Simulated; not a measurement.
Species: Mt I. Configuration: [Rn] 5f14 6d7.5 7s1 7p0.5 (fractional occupations, a model configuration). Calculated with a radial shooting solver on a logarithmic mesh with Libxc functionals: Dirac Kohn-Sham, PBEsol, spin-unpolarised, spherical densities, finite nucleus; open shells fill j = l - 1/2 first; Fermi nuclear charge, rms radius 6.02 fm (estimated from 0.836 A^(1/3) + 0.57 fm).

Radial electron density D(r) = 4 pi r^2 rho(r):

r (bohr),D(r) (e/bohr)
0.002478,137.9
0.002955,154.3
0.003496,168.6
0.004135,180.4
0.004892,188.7
0.005787,192.5
0.006845,191.2
0.008097,185.4
0.009579,176.5
0.01133,167.6
0.0134,162.4
0.01586,164.4
0.01876,175.0
0.02219,192.1
0.02625,209.7
0.03105,219.3
0.03673,215.3
0.04345,199.8
0.05139,184.4
0.0608,183.0
0.07192,199.1
0.08508,218.6
0.1014,217.9
0.12,190.7
0.142,159.8
0.1679,152.7
0.1986,166.9
0.235,169.7
0.278,140.4
0.3288,97.37
0.389,71.70
0.4601,68.24
0.5443,68.27
0.6439,59.24
0.7617,44.81
0.901,32.13
1.066,23.09
1.261,16.45
1.492,11.34
1.764,7.578
2.087,4.960
2.469,3.149
2.921,1.882
3.483,0.9900
4.12,0.4738
4.873,0.1995
5.765,0.07454
6.819,0.02488
8.067,0.007325
9.543,0.001837
11.29,0.0003725

D(r) has 5 maxima, at r = 0.00602, 0.0323, 0.0929, 0.220, 0.507 bohr, and minima at 0.0141, 0.0566, 0.160, 0.439 bohr, inside which lie 2.22, 10.59, 30.27, 63.66 electrons.

Timing: the calculation behind this took 0.21 s (wall time) on one thread (processor not recorded).
